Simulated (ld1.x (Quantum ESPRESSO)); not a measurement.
# Cu: PAW pseudisation with LDA (PZ), scalar-relativistic reference atom.

Cu, PAW, made with ld1.x (Quantum ESPRESSO) 7.5 (LDA (PZ), scalar-relativistic). Core [Ne], reference 3s2 3p6 3d10 4s0.75 4p0 (charge +0.25). Waves: 3s (bound): rcut 1.05, rcutus 1.40 bohr; 4s (bound): rcut 1.05, rcutus 1.40 bohr; 3p (bound): rcut 1.20, rcutus 1.35 bohr; 4p (bound, empty): rcut 1.20, rcutus 1.35 bohr; 3d (bound): rcut 1.25, rcutus 1.55 bohr; 3d channel at 1.35 Ry: rcut 1.25, rcutus 1.55 bohr. Local part: all-electron potential smoothed inside 1.15 bohr (lloc = -1). Core correction: Bessel-smoothed model core inside 0.60 bohr. Augmentation charge: BESSEL, radius 1.10 bohr.

All-electron outer shells of the reference configuration (LDA (PZ), scalar-relativistic, ld1.x):

```csv
shell,level (eV),outermost node (bohr),outermost maximum (bohr)
2s,-1062.36,0.07,0.20
2p,-918.40,–,0.16
3s,-116.16,0.29,0.61
3p,-74.05,0.26,0.62
3d,-7.34,–,0.60
4s,-6.59,0.89,2.21
4p,-2.11,0.97,3.18
```

What the tests gave:

```
Configuration tests                       : test run stopped at test 4 of 9 (negative rho), 1 before it not solved; not counted: 3s2 3p6 3d9 4s0 4p0 (solver errors, printed error -3801 eV)
Lowest eigenvalue of the overlap operator : -0.04 (s channel); it is negative, so in a basis up to 400 Ry S is not positive definite and the file is unfit for use
```

The ghost test of this file was not conclusive. Its overlap operator is not positive definite in a basis up to 400 Ry (lowest eigenvalue s -0.04, p -0.0016), so the file is unfit for use: the generalised eigenproblem breaks down once the basis is large enough, and its test numbers describe a broken file.

Generation and tests took about 3 s on one core of a shared server CPU.
